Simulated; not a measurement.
Input (CCSD(T)/aug-cc-pVDZ):

Input:
```yaml
crystal:
  periodic: [false, false, false]
  atoms:
    - {symbol: C, position_ang: [-1.31753073, -0.32771915, 1.26374725]}
    - {symbol: C, position_ang: [-0.71150270, -0.33924838, -0.14471000]}
    - {symbol: C, position_ang: [-1.03861339, 0.97669029, -0.85773641]}
    - {symbol: C, position_ang: [-1.30574657, -1.50877475, -0.93769083]}
    - {symbol: C, position_ang: [0.82475514, -0.53925964, -0.07753301]}
    - {symbol: C, position_ang: [1.57711432, 0.49650175, 0.69767062]}
    - {symbol: C, position_ang: [2.45644224, 1.34435226, 0.17897676]}
    - {symbol: H, position_ang: [-1.06076117, -1.23848432, 1.81041309]}
    - {symbol: H, position_ang: [-0.96846053, 0.52651881, 1.84553415]}
    - {symbol: H, position_ang: [-2.40660361, -0.26631635, 1.21015942]}
    - {symbol: H, position_ang: [-2.11943577, 1.11597146, -0.93090316]}
    - {symbol: H, position_ang: [-0.62075403, 1.83110797, -0.32411697]}
    - {symbol: H, position_ang: [-0.62963412, 0.98410330, -1.87091331]}
    - {symbol: H, position_ang: [-2.38948788, -1.40690296, -1.02739392]}
    - {symbol: H, position_ang: [-1.09751038, -2.46259472, -0.44723040]}
    - {symbol: H, position_ang: [-0.88830482, -1.55129795, -1.94633611]}
    - {symbol: H, position_ang: [1.01272140, -1.52265989, 0.36879521]}
    - {symbol: H, position_ang: [1.21395547, -0.57662264, -1.09902698]}
    - {symbol: H, position_ang: [1.37835108, 0.54158503, 1.76463200]}
    - {symbol: H, position_ang: [2.97460036, 2.07272475, 0.78971196]}
    - {symbol: H, position_ang: [2.69181408, 1.33761323, -0.87967152]}
basis:
  gaussian:
    orbitals: aug-cc-pVDZ
total_charge: 1
magnetization: {spin_polarized: true, initial_magnetization: 1}
correlation: {method: ccsd_t, electrons: outside_noble_gas}
```

Output:

```
Functional definition: HF
integrals: 4.86 GiB planned
2842 factors; integrals over basis functions are off by at most 8.1e-4 eV
1.75 GiB of device memory are held for the factors and their scratch space
mean field: 2.55 GiB planned
mean field evaluation 1: about -7416.4313 eV, gradient 4.3e1 eV
mean field evaluation 2: about -7416.4374 eV, gradient 4.3e1 eV
mean field evaluation 4: about -7426.7830 eV, gradient 5.6e0 eV
mean field evaluation 8: about -7427.0844 eV, gradient 3.7e-1 eV
mean field evaluation 16: about -7426.7759 eV, gradient 5.6e0 eV
mean field evaluation 32: about -7427.0596 eV, gradient 1.2e0 eV
mean field evaluation 64: about -7424.6205 eV, gradient 2.7e-1 eV
mean field -7427.08979501 eV, -272.9405157042 hartree, gradient 2.1e-6 eV, S^2 0.755774; 3 other end points of the search recorded, 0 dependent functions left out
determinant -7427.08979501 eV, -272.9405157042 hartree, with singles and doubles -7456.46274749 eV, -274.0199517983 hartree
determinant -7424.65707176 eV, -272.8511147739 hartree, with singles and doubles -7454.80156232 eV, -273.9589043691 hartree
7 core orbitals not correlated
reference -7427.08979501 eV, -272.9405157042 hartree; 21, 20 occupied and 259, 260 virtual orbitals, 2842 factors
second order -26.68781254 eV of doubles, -0.00000000 eV of singles
coupled cluster: 33.68 GiB planned
cycle   1  -29.24016610 eV  change    -1.2e0 eV  update   3.6e-2
cycle   2  -29.28697399 eV  change   -4.7e-2 eV  update   1.0e-2
cycle   3  -29.29034388 eV  change   -3.4e-3 eV  update   7.2e-3
cycle   4  -29.29444707 eV  change   -4.1e-3 eV  update   4.9e-3
cycle   5  -29.29799760 eV  change   -3.6e-3 eV  update   3.7e-3
cycle   6  -29.30172868 eV  change   -3.7e-3 eV  update   1.6e-3
cycle   7  -29.30294606 eV  change   -1.2e-3 eV  update   7.4e-4
cycle   8  -29.30319240 eV  change   -2.5e-4 eV  update   3.3e-4
cycle   9  -29.30322775 eV  change   -3.5e-5 eV  update   2.5e-4
cycle  10  -29.30308345 eV  change    1.4e-4 eV  update   1.7e-4
cycle  11  -29.30304385 eV  change    4.0e-5 eV  update   9.7e-5
cycle  12  -29.30306839 eV  change   -2.5e-5 eV  update   6.0e-5
cycle  13  -29.30307865 eV  change   -1.0e-5 eV  update   3.9e-5
perturbative correction -1.02368634 eV, -0.0376197793 hartree
Total energy: -7457.41656000 eV, -274.0550037614 hartree
```
